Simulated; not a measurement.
Ideal-gas functions of `FC(F)O[SiH3]` at 298.15 K and 1 bar, from a frequency run at PBE0-D4/def2-TZVP.

Molar mass 98.12 g/mol, point group C1 (symmetry number 1), electronic degeneracy 1, moments of inertia 69.265, 187.849, 213.63 u Å². Harmonic wavenumbers (cm⁻¹, unscaled): 52, 94, 156, 496, 514, 657, 715, 744, 807, 946, 957, 958, 1087, 1114, 1268, 1372, 1405, 2252, 2259, 2274, 3125.

Use S(trans) = R[1.5 ln M + 2.5 ln T − 1.1517]; rotational temperatures θ = 24.2544 K / I; S(rot) = R[ln(√π/σ · √(T³/θAθBθC)) + 1.5]; for each mode x = 1.438777 ν̃/T, S = R[x/(eˣ − 1) − ln(1 − e⁻ˣ)] and H = RT x/(eˣ − 1); 1 cm⁻¹ = 0.0119627 kJ/mol; R = 8.31446 J/(mol·K).

**Question.** By hand: the entropy, in J/(mol·K).

**Answer.** Translation 166.1. Rotation: θ = 0.3502, 0.1291, 0.1135 K, giving 110.2. Vibration, mode by mode: 19.83, 14.96, 10.87, 2.80, 2.61, 1.51, 1.21, 1.08, 0.84, 0.49, 0.47, 0.46, 0.28, 0.25, 0.13, 0.08, 0.07, 0.00, 0.00, 0.00, 0.00, in all 57.9. Electronic 0.0. Sum 334.2 J/(mol·K).

**Question.** By hand: H − E and G − E in kJ/mol, counted from the electronic energy.

**Answer.** Zero-point energy ½ × 23252 × 0.0119627 = 139.1; thermal vibration 8.6; translation, rotation and pV give 4 RT = 9.9. H − E = 157.6 kJ/mol, and G − E = 157.6 − 298.15 × 334.2/1000 = 58.0 kJ/mol.

Vibration gives 17 % of the entropy, 34.8 J/(mol·K) of it from the modes under 150 cm⁻¹: soft modes count most, and the harmonic formula is weakest for them. The sum counts one conformer and one mirror image; others add a mixing term.

Wall-clock times of runs on this molecule (9 atoms): PBE0-D4/def2-TZVP relaxation, 72 s; PBE0-D4/def2-TZVP vibrational analysis, 3.5 min. They ran on 4 threads of Intel Xeon at 2.5 GHz. The hosts were shared, and the program was a development build.
